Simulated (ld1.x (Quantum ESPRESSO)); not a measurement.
Logarithmic derivatives: Ni (Z = 28), ultrasoft

- Element: Ni (Z = 28)
- Generator: ld1.x (Quantum ESPRESSO) 7.5
- Type: ultrasoft
- Functional: PBEsol
- Relativity: scalar-relativistic
- Frozen core: [Ne]
- Valence charge: 18
- Reference configuration: 3s2 3p6 3d9 4s1 4p0
- Partial waves: 3s (bound): rcut 1.00, rcutus 1.15 bohr; 4s (bound): rcut 1.00, rcutus 1.15 bohr; 3p (bound): rcut 1.30, rcutus 1.45 bohr; 4p (bound, empty): rcut 1.30, rcutus 1.45 bohr; 3d (bound): rcut 1.30, rcutus 1.75 bohr; 3d channel at 0.25 Ry: rcut 1.30, rcutus 1.75 bohr
- Local potential: all-electron potential smoothed inside 1.25 bohr (lloc = -1)
- Core correction: a·sin(br)/r model core inside 0.95 bohr
- Augmentation charge: PSQ, inside the norm-conserving radii

The phase is arctan(r·u′/u) with u = r·R(r), unwrapped; energies in Ry, scanned from -10 to 5 Ry. A pole is an energy at which the radial function vanishes at the test radius. The pseudo phase is shifted by a multiple of π to meet the all-electron one at the reference energy, and phase errors are pseudo minus all-electron; the curves can meet again beyond the range given. Levels narrower than the energy grid can be missing from the lists of poles.

For each channel, where are the poles, and over which energies does the pseudopotential scatter like the atom?

```
channel  radius (bohr)  reference energy (Ry)  poles, all-electron  poles, pseudo  unbroken range about the reference energy with phases within 0.05 rad  phase error 1 Ry above the reference energy (rad)
      s           1.89                  -0.33                -7.71          -7.71                                                        the whole range                                             +0.000
      p           1.89                  -0.05                -4.75          -4.75                                                              below 1.7                                             -0.008
      d           1.89                  -0.34                 0.11           0.11                                                              below 3.7                                             -0.000
```

The ghost test of this file was not conclusive. Its overlap operator is not positive definite in a basis up to 400 Ry (lowest eigenvalue s -0.05), so the file is unfit for use: the generalised eigenproblem breaks down once the basis is large enough, and its test numbers describe a broken file.

Phases in the d channel:

```csv
E (Ry),all-electron,pseudo
-10.00,1.407,1.407
-9.76,1.405,1.406
-9.52,1.403,1.404
-9.28,1.401,1.401
-9.04,1.399,1.399
-8.80,1.397,1.397
-8.56,1.395,1.395
-8.32,1.392,1.392
-8.08,1.390,1.390
-7.84,1.387,1.387
-7.60,1.384,1.385
-7.36,1.381,1.382
-7.12,1.378,1.379
-6.88,1.375,1.375
-6.64,1.372,1.372
-6.40,1.368,1.369
-6.16,1.365,1.365
-5.92,1.361,1.361
-5.68,1.356,1.357
-5.44,1.352,1.352
-5.20,1.347,1.347
-4.96,1.342,1.342
-4.72,1.337,1.337
-4.48,1.331,1.331
-4.24,1.324,1.324
-4.00,1.317,1.317
-3.76,1.309,1.309
-3.52,1.300,1.301
-3.28,1.291,1.291
-3.04,1.280,1.280
-2.80,1.267,1.267
-2.56,1.252,1.252
-2.32,1.234,1.234
-2.08,1.212,1.212
-1.84,1.184,1.184
-1.60,1.146,1.146
-1.36,1.091,1.091
-1.12,1.001,1.001
-0.88,0.823,0.823
-0.64,0.345,0.344
-0.40,-0.746,-0.746
-0.16,-1.341,-1.341
0.08,-1.554,-1.554
0.32,-1.661,-1.661
0.56,-1.730,-1.730
0.80,-1.782,-1.782
1.04,-1.826,-1.826
1.28,-1.868,-1.868
1.52,-1.910,-1.910
1.76,-1.955,-1.954
2.00,-2.005,-2.004
2.24,-2.064,-2.062
2.48,-2.135,-2.131
2.72,-2.225,-2.218
2.96,-2.341,-2.329
3.20,-2.495,-2.476
3.44,-2.701,-2.668
3.68,-2.964,-2.915
3.92,-3.266,-3.201
4.16,-3.561,-3.490
4.40,-3.807,-3.740
4.64,-3.996,-3.936
4.88,-4.137,-4.084
```

The calculation behind this took 1.7 s on one thread (processor not recorded).
